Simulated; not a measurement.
Reactions of C2H7BO2 (`CBOCO`).

Calculated with an electronic-structure code (gas phase, PBE0-D4/def2-TZVP geometries, no zero-point term in ΔE). CCSD(T)/CBS adds triple-zeta CCSD(T) − MP2 to the extrapolated MP2 energy (def2 sets, frozen cores). This one scheme is used for every species. Functionals use def2-TZVPP. For Se outer-core shells are correlated without core-valence functions, which leaves a few kJ/mol of doubt a bond. Scalar relativity is left out up to krypton. Each species was taken in one conformer, which may not be the lowest. Close contacts that the SMILES don't draw, and that count in the energies: O···B 1.65 Å in `BC(O)OC`.

```
                                                             reaction  CCSD(T)/CBS(def2) (eV)
                                        `CBOCO` + H–F → `CBF` + `OCO`                   -0.06
                                        `CBOCO` + PH₃ → `CBP` + `OCO`                    1.18
                                      `CBOCO` + `BN` → `BNCO` + `CBO`                       ?
                                        `CBOCO` + NH₃ → `CBOCN` + H₂O                    0.00
`CBOCO` + `O=C[SiH2][SiH2][AlH2]` → `CB[SiH2][SiH2][AlH2]` + `O=COCO`                    0.94
                                                  `CBOCO` → `BC(O)OC`                    2.50
              `CBOCO` + `N=C[SiH2][SeH]` → `OCOB[SeH]` + `C[SiH2]C=N`                       ?
                                                    `CBOCO` → `CCOBO`                   -1.55
                                          `CBOCO` + H₂ → `CBOC` + H₂O                       ?
                                          `CBOCO` + H₂ → `BOCO` + CH₄                   -0.16
```

Fill in the missing values. (Best estimate.)

Computed: `CBOCO` + `BN` → `BNCO` + `CBO`: -0.13 eV; `CBOCO` + `N=C[SiH2][SeH]` → `OCOB[SeH]` + `C[SiH2]C=N`: +0.12 eV; `CBOCO` + H₂ → `CBOC` + H₂O: -0.78 eV.

Largest T1 diagnostic: 0.016, for `O=C[SiH2][SiH2][AlH2]`.

Wall times of runs on species here (2 to 15 atoms): PBE0-D4/def2-TZVPP single point (24 runs), 0.05 to 6 s each; PBE0-D4/def2-TZVP relaxation (24 runs), 0.15 s to 2.9 min each; PBE0-D4/def2-TZVP vibrational analysis (18 runs), 0.15 s to 5.3 min each; CCSD(T)/def2-TZVPP single point (24 runs), 0.1 s to 20 min each. They ran on 2 to 4 threads of various AMD EPYC, Arm Neoverse and Intel Xeon processors (where recorded). Some hosts were shared, and the program was a development build.
